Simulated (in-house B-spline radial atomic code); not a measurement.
Configurations of At+, with energies counted from [Xe] 4f14 5d10 6s2 6p4. Level of theory: Dirac-Hartree-Fock, average of configuration, Fermi nucleus of rms radius 5.53912 fm; calculated with an all-electron radial atomic-structure program (B-spline basis). Energies include first-order Breit, QED and recoil terms.

Occupations are held fixed; configurations that lie above the ionisation limit could autoionise.

```tsv
configuration	E - E(ref) (eV)	highest orbital	its <r> (bohr)
[Xe] 4f14 5d10 6s2 6p3 7f1	16.53	7f5/2	22.72
[Xe] 4f14 5d10 6s2 6p3 9g1	17.426	9g7/2	55.71
[Xe] 4f14 5d9 6s2 6p4 10f1	54.775	10f5/2	54.89
[Xe] 4f13 5d10 6s2 6p4 9s1	216.81	9s1/2	15.73
[Xe] 4f13 5d10 6s2 6p4 10d1	218.27	10d5/2	34.15
[Xe] 4f13 5d10 6s2 6p4 8g1	218.57	8g7/2	42.96
[Kr] 4d9 4f14 5s2 5p6 5d10 6s2 6p4 8f1	530.94	8f5/2	31.58
```

Problem. Order these further configurations by energy, lowest first.
A. [Xe] 4f14 5d10 6s2 6p3 8d1
B. [Xe] 4f14 5d9 6s2 6p4 8f1
C. [Xe] 4f14 5d10 6s2 6p3 8g1
D. [Xe] 4f13 5d10 6s2 6p4 8s1
E. [Kr] 4d9 4f14 5s2 5p6 5d10 5f1 6s2 6p4

Solution. A (15.843 eV), C (17.248 eV), B (54.311 eV), D (215.1 eV), E (528.58 eV).

Problem. How far above the reference does [Xe] 4f14 5d10 6s2 6p3 10f1 lie?

Solution. 17.406 eV; its least bound orbital is 10f5/2 with <r> = 55.69 bohr.

Problem. How far above the reference does [Xe] 4f14 5d10 6s2 6p3 7s1 lie?

Solution. 9.6689 eV; its least bound orbital is 7s1/2 with <r> = 5.042 bohr.

Run times: 15 timed runs behind this took 1.6 to 10 s of wall time each (median 5.9 s), on one thread (processor not recorded).
